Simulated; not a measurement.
Es3+, configuration [Hg] 5f10 6p5.5 6d0.5 (fractional occupations, a model configuration).

Calculated with a radial shooting solver on a logarithmic mesh with Libxc functionals: Dirac Kohn-Sham, PBEsol, spin-unpolarised, spherical densities, finite nucleus; open shells fill j = l - 1/2 first; Fermi nuclear charge, rms radius 5.85 fm (estimated from 0.836 A^(1/3) + 0.57 fm).

Energy parts (hartree):
part                       energy
total                 -33959.6263
kinetic                43394.6997
electron-nucleus      -89244.2039
Hartree                12430.8334
exchange-correlation    -540.9554

Orbitals (lengths in bohr, moments of r in powers of bohr):
orbital  occ.  eigenvalue (hartree)   <1/r>
1s1/2       2             -5092.541   140.5
2s1/2       2             -979.5818   36.17
2p1/2       2             -948.5510   36.23
2p3/2       4             -744.7357   24.82
3s1/2       2             -253.7544   13.04
3p1/2       2             -239.2358   12.97
3p3/2       4             -191.3815   9.939
3d3/2       4             -168.4131   9.844
3d5/2       6             -159.1430   9.283
4s1/2       2             -68.11078   5.597
4p1/2       2             -61.35232   5.494
4p3/2       4             -48.41782   4.454
4d3/2       4             -37.70322   4.282
4d5/2       6             -35.39339   4.084
4f5/2       6             -21.27071   3.843
4f7/2       8             -20.63324   3.769
5s1/2       2             -16.44025   2.538
5p1/2       2             -13.65805   2.428
5p3/2       4             -10.33001   2.030
5d3/2       4              -6.24585   1.812
5d5/2       6              -5.75132   1.733
6s1/2       2              -3.21327   1.066
6p1/2       2              -2.37148  0.9533
6p3/2     3.5              -1.82423  0.7883
5f5/2       6              -1.30827   1.233
5f7/2       4              -1.23794   1.198
6d3/2     0.5              -0.90530  0.5612
6d5/2       0              -0.86305  0.5354

The highest occupied level is 6d3/2 at -24.635 eV. The electron density at the nucleus is 1.119e+07 e/bohr^3.

Cost: the calculation behind this took 0.2 s of wall time on one thread of Arm Neoverse V2. The host was shared with other jobs, which can slow a run.
